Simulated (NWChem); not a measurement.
Species: AlAsH6; SMILES of its parts [AlH3].[AsH3]

```xyz
8

Al     0.0000     1.9307    -0.1845
H      0.0174     2.5671     1.2841
H      1.3682     1.8635    -1.0125
H     -1.3869     1.8671    -0.9813
As     0.0044    -0.5851     0.5895
H     -1.1290    -1.1096     1.4388
H      1.1418    -1.1082     1.4342
H      0.0029    -1.6871    -0.4433
```
Atoms are numbered in this order, from 1.

Level: PBE0/def2-SVP (NWChem), optimised geometry, unscaled harmonic frequencies. 

Task: List the harmonic frequencies with IR intensities, and the thermochemistry.

Result: 
| frequency (cm⁻¹) | IR intensity (km/mol) |
|---|---|
| 114 | 0.0 |
| 199 | 0.8 |
| 199 | 0.8 |
| 204 | 4.1 |
| 472 | 5.0 |
| 472 | 5.0 |
| 692 | 715.6 |
| 758 | 160.8 |
| 759 | 160.7 |
| 913 | 24.1 |
| 1017 | 10.3 |
| 1017 | 10.3 |
| 1885 | 242.9 |
| 1885 | 242.8 |
| 1891 | 34.9 |
| 2290 | 56.5 |
| 2310 | 38.1 |
| 2310 | 38.1 |

```
Item                                                                                Value
-----------------------------------------------------------------------  ----------------
zero-point energy                                                           27.7 kcal/mol
thermal correction to the enthalpy at 298.15 K (with zero-point energy)     32.1 kcal/mol
heat capacity Cv                                                         19.6 cal/(mol K)
entropy at 298.15 K and 1 atm (symmetry number 3)                        74.2 cal/(mol K)
dipole moment                                                                      4.07 D
```

Rigid rotor and harmonic oscillator.
